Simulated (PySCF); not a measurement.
Input of a run (PBE0-D3(BJ)/def2-SVP geometry optimisation, gas phase (PySCF 2.14.0)), started from a GFN2-xTB structure with every atom displaced at random (by about 0.01 Å):
```
{"job": {"xc": "PBE0", "basis": "def2-SVP", "d3": "d3bj", "grid": 1, "shake": 0.01, "kind": "geom"}, "charge": 0, "multiplicity": 1}
F     -2.639600     1.561860     0.007940
C     -1.803110     0.647930    -0.357710
F     -2.276080    -0.010210    -1.414130
C     -0.586320     0.387330     0.217170
F     -0.305110     1.155590     1.281600
B      0.393730    -0.673890    -0.249820
P      1.946390    -0.903580     0.738620
H      0.108940    -1.401210    -1.113190
H      2.318120     0.389110     1.072930
H      2.893480    -1.173860    -0.204470
```

Output (energies in Eh, forces in Eh/bohr):
```
step   0  E = -742.75403295  max force = 0.026531
step   1  E = -742.75800968  max force = 0.006584
step   2  E = -742.75780468  max force = 0.008235
step   3  E = -742.75858561  max force = 0.002610
step   4  E = -742.75848396  max force = 0.002938
step   5  E = -742.75865964  max force = 0.000367
step   6  E = -742.75866660  max force = 0.000580
step   7  E = -742.75867139  max force = 0.000170
optimisation converged
```

Problem. Summarise the run.

Solution. The energy falls by 0.126 eV over 8 energy and gradient evaluations, the largest force component goes from 0.0265 to 1.7e-04 Eh/bohr, and the atoms move by 0.063 Å rms after alignment. The bond that changes most is P7–H10 (three-coordinate phosphorus to P–H hydrogen), which lengthens by 0.056 Å. Bonds longer at the end by more than 0.005 Å: 6 of 9; shorter: 2. Among the angles that change most is C4–B6–P7, from 117.6° to 120.8°. The energy rose by more than 1e-6 Eh at steps 2 and 4. The first step brought 86 % of the lowering.

Problem. What are the final bond lengths?

Solution. F1–C2 1.299 Å, C2–F3 1.299 Å, C2=C4 1.352 Å, C4–F5 1.346 Å, C4–B6 1.525 Å, B6–P7 1.879 Å, B6–H8 1.205 Å, P7–H9 1.420 Å, P7–H10 1.420 Å. Numbering counts from 1 in the input's order; the species is `C(F)(=C(F)BP)F`.

The run used 117 basis functions and 56 SCF cycles in all. Hardware: Arm Neoverse V1, one thread (shared host). Cost: 47 s, 0.50 GiB resident at most.

PBE0-D3(BJ)/def2-SVP frequencies: not computed here. The numbers are those of one conformer.

The values belong to the conformer `[F:1][C:2]([F:3])=[C:4]([F:5])[BH:6][PH2:7]`: C2–C4–B6–P7 -174°, H–P7–B6–C4 -41°, H–P7–B6–C4 -143°.
